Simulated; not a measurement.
The numbers below are computed, except where a source is named.
The thorium ion Th+, configuration [Rn] 6d1 7s2.

Code: a radial shooting solver on a logarithmic mesh with Libxc functionals. Model: non-relativistic Kohn-Sham, PBE, spin-polarised, spherical densities, point nucleus; open shells are filled with parallel spins first (spin-orbit coupling, left out, can overturn this in heavy ions); relativity is left out, which matters for an element this heavy.

Energy parts (Ry):
total: -48726.5790
kinetic: 48716.5677
electron-nucleus: -115520.5248
Hartree: 18916.0168
exchange-correlation: -838.6387

Orbitals (lengths in bohr, moments of r in powers of bohr):
| orbital | occ. | eigenvalue (Ry) | <r> | <r^2> |
|---|---|---|---|---|
| 1s up | 1 | -7053.779 | 0.01680 | 0.0003772 |
| 1s down | 1 | -7053.779 | 0.01680 | 0.0003772 |
| 2s up | 1 | -1217.864 | 0.07040 | 0.005804 |
| 2s down | 1 | -1217.863 | 0.07040 | 0.005804 |
| 2p up | 3 | -1177.281 | 0.05938 | 0.004264 |
| 2p down | 3 | -1177.280 | 0.05938 | 0.004264 |
| 3s up | 1 | -304.8731 | 0.1756 | 0.03511 |
| 3s down | 1 | -304.8724 | 0.1756 | 0.03511 |
| 3p up | 3 | -285.1395 | 0.1666 | 0.03207 |
| 3p down | 3 | -285.1389 | 0.1666 | 0.03207 |
| 3d up | 5 | -248.2836 | 0.1445 | 0.02433 |
| 3d down | 5 | -248.2825 | 0.1445 | 0.02433 |
| 4s up | 1 | -76.31379 | 0.3765 | 0.1594 |
| 4s down | 1 | -76.31275 | 0.3765 | 0.1594 |
| 4p up | 3 | -67.29510 | 0.3765 | 0.1605 |
| 4p down | 3 | -67.29396 | 0.3765 | 0.1605 |
| 4d up | 5 | -50.51330 | 0.3739 | 0.1606 |
| 4d down | 5 | -50.51188 | 0.3739 | 0.1606 |
| 4f up | 7 | -27.36065 | 0.3637 | 0.1548 |
| 4f down | 7 | -27.35914 | 0.3637 | 0.1548 |
| 5s up | 1 | -17.17805 | 0.7850 | 0.6873 |
| 5s down | 1 | -17.17415 | 0.7850 | 0.6874 |
| 5p up | 3 | -13.75948 | 0.8208 | 0.7548 |
| 5p down | 3 | -13.75588 | 0.8209 | 0.7548 |
| 5d up | 5 | -7.83272 | 0.9203 | 0.9599 |
| 5d down | 5 | -7.82929 | 0.9202 | 0.9594 |
| 6s up | 1 | -3.23478 | 1.722 | 3.302 |
| 6s down | 1 | -3.20694 | 1.717 | 3.281 |
| 6p up | 3 | -2.25766 | 1.918 | 4.115 |
| 6p down | 3 | -2.22294 | 1.912 | 4.092 |
| 6d up | 1 | -0.85885 | 2.650 | 8.028 |
| 6d down | 0 | -0.81825 | 2.671 | 8.181 |
| 7s up | 1 | -0.66781 | 4.093 | 18.63 |
| 7s down | 1 | -0.64758 | 4.147 | 19.12 |

The highest occupied level is 7s down at -8.811 eV. The configuration is held as typed, so some empty levels lie below it. The spin density at the nucleus is -0.2441 e/bohr^3 (1s -0.0013, 2s -0.0207, 3s -0.0222, 4s 0.0086, 5s 0.0736, 6s -0.9076, 7s 0.6254). The electron density at the nucleus is 5.258e+05 e/bohr^3. For comparison, the ionisation energy in NIST's Atomic Spectra Database is 12.1 eV (measured). In exact Kohn-Sham theory the highest level is minus the ionisation energy, but local and semilocal functionals leave it too shallow, through self-interaction and a potential that decays too fast; potentials with the right tail come closer. Spin moment in Bohr magnetons: 1. The density falls to 0.001 e/bohr^3 at r = 5.31 bohr.

Timing: the calculation behind this took 0.3 s on one thread (processor not recorded).
